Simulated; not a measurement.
Question: These are the eigenvalues of the occupied orbitals of an atom or ion with whole-number occupations (hartree). Calculated with a radial shooting solver on a logarithmic mesh with Libxc functionals: scalar-relativistic Kohn-Sham, BLYP, spin-polarised, spherical densities, finite nucleus; Fermi nuclear charge, rms radius of each element as measured or else 0.836 A^(1/3) + 0.57 fm.

orbital  eigenvalue
1s up     -5619.732
1s down   -5619.718
2s up     -1283.587
2s down   -1282.616
2p up     -1075.355
2p down   -1074.474
3s up     -489.1788
3s down   -487.8187
3p up     -430.6424
3p down   -429.3563
3d up     -392.6503

Which element is it, and in what charge state? The configuration may be excited. Open shells, if any, are filled with parallel spins first.

Answer: Z = 101, mendelevium, charge +79: Md79+ in [Ar] 3d4. The list shows which subshells hold electrons but not how many an open one holds; the 1s level, -5619.7 hartree, gives Z - s = 106.0 by -(Z - s)^2/2, which with screening and relativity narrows Z to a few neighbours, and the depths of the outer levels then fix element, charge and occupations together.

The run behind this took 0.17 s (wall time) on one thread (processor not recorded).
